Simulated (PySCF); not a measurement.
**Computed spin Hamiltonian**

C4H9Si2 (doublet state).
Atom-mapped SMILES: `[CH:1]#[C:2][SiH2:3][CH:4][CH2:5][SiH3:6]` (hydrogens: H7 on C1; H8, H9 on Si3; H10 on C4; H11, H12 on C5; H13, H14, H15 on Si6)

Cartesian coordinates in Å at the GFN2-xTB level; atoms count from 1:
```
atom  x, y, z in Å
C1     2.6391    1.9359   -0.6593
C2     2.2263    0.8074   -0.6322
Si3    1.5501   -0.9190   -0.5549
C4     0.0746   -0.8550    0.5557
C5    -0.8737    0.2548    0.5729
Si6   -2.3692   -0.1544   -0.5806
H7     3.0071    2.9221   -0.6856
H8     2.5678   -1.8200    0.0006
H9     1.2497   -1.3031   -1.9505
H10   -0.1826   -1.7066    1.1701
H11   -0.4117    1.1759    0.2165
H12   -1.2837    0.4285    1.5705
H13   -3.2750    0.9962   -0.5894
H14   -1.8668   -0.4275   -1.9247
H15   -3.0563   -1.3272   -0.0367
```

The hyperfine couplings belong to this conformer and change with its torsions.

Theory: UKS B3LYP, pcH-1 on C H Si, non-relativistic, mean-field spin-orbit, GIAO in PySCF 2.14.0. Geometry: GFN2-xTB, one conformer, isolated molecule. The geometry wasn't refined by DFT: couplings that depend on bond lengths, twists or pyramidal angles can differ widely from those at the functional's own minimum. Stability of the SCF solution: not tested.

```json
{
 "g1, g2, g3": "2.00206, 2.00263, 2.00302",
 "g_iso": "2.00257",
 "Form of g": "rhombic: the two nearest values differ by 41 % of g3 − g1",
 "⟨S²⟩": "0.7537 (exact 0.7500)",
 "α and β electrons": "31, 30"
}
```

Isotropic coupling and dipolar principal values T1 to T3, in G; ρ(0) is the spin density at the nucleus (MHz turned into gauss with g_iso; 10 G = 1 mT):

```tsv
atom	isotope	a_iso	of which spin–orbit	T1	T2	T3	Mulliken spin population	ρ(0) (bohr⁻³)
C1	13C	0.6	0.0	-0.3	0.1	0.2	0.00	0.0015
C2	13C	5.5	0.0	-0.4	-0.2	0.6	0.00	0.0136
Si3	29Si	16.7	0.0	-0.9	-0.2	1.1	-0.01	-0.0527
C4	13C	27.4	0.0	-25.1	-24.7	49.8	0.93	0.0684
C5	13C	-9.1	0.0	-1.9	-0.3	2.2	-0.06	-0.0226
Si6	29Si	-48.8	0.0	-7.8	3.6	4.3	0.07	0.1542
H7	1H	0.1	0.0	-0.2	-0.2	0.4	0.00	0.0001
H8	1H	4.8	0.0	-1.2	-0.9	2.1	0.01	0.0030
H9	1H	27.3	0.0	-1.2	-0.5	1.7	0.04	0.0171
H10	1H	-18.9	0.0	-12.0	-0.1	12.1	-0.04	-0.0119
H11	1H	9.9	0.0	-1.4	-1.3	2.7	0.01	0.0062
H12	1H	23.7	0.0	-1.6	-1.3	2.9	0.03	0.0148
H13	1H	11.9	0.0	-0.8	-0.4	1.1	0.02	0.0074
H14	1H	-1.4	0.0	-1.1	-0.5	1.6	0.00	-0.0009
H15	1H	-1.3	0.0	-1.0	-0.6	1.6	0.00	-0.0008
```

The largest Mulliken spin populations are on C4 (+0.93) and Si6 (+0.07). No atom but C4 exceeds +0.15. The angles at C4 add up to 359.7°, so it is planar; its axial dipolar tensor and the negative coupling of its proton fit spin in a p orbital normal to that plane.

Under fast tumbling the dipolar parts average out, and these isotropic splittings remain: 1 × 1H (H10, I = 1/2, 2 lines) with 1.89 mT, 2 × 1H (H11/H12, I = 1/2, 3 lines) with 1.68 mT, 2 × 1H (H8/H9, I = 1/2, 3 lines) with 1.61 mT and 3 × 1H (H13/H14/H15, I = 1/2, 4 lines) with 0.31 mT.

Means are taken over nuclei equivalent by connectivity, which assumes that they swap fast. The three 1H nuclei of mean +8.6 MHz run from -3.8 to 33.3 MHz in the frozen geometry. The 1H value of +45.0 MHz is a mean of couplings from 13.5 to 76.5 MHz in this one geometry, not an average over conformers. The 1H value of +47.0 MHz is a mean of couplings from 27.8 to 66.3 MHz in this one geometry, not an average over conformers.

The 13C coupling of C4 (76.7 MHz) shows only in satellite lines or after enrichment, since that isotope makes up about 1.07 % of natural carbon.

The 29Si coupling of Si6 (-136.9 MHz) shows only in satellite lines or after enrichment, since that isotope makes up about 4.7 % of natural silicon.

Examples of negative spin density at the nucleus (bohr⁻³): Si3 (-0.0527), C5 (-0.0226) and H10 (-0.0119).

The PySCF run behind this (15 atoms in its input) took 68 s (wall time) on one thread of Arm Neoverse V1, with a peak memory of 0.92 GiB. The host was shared with other jobs.
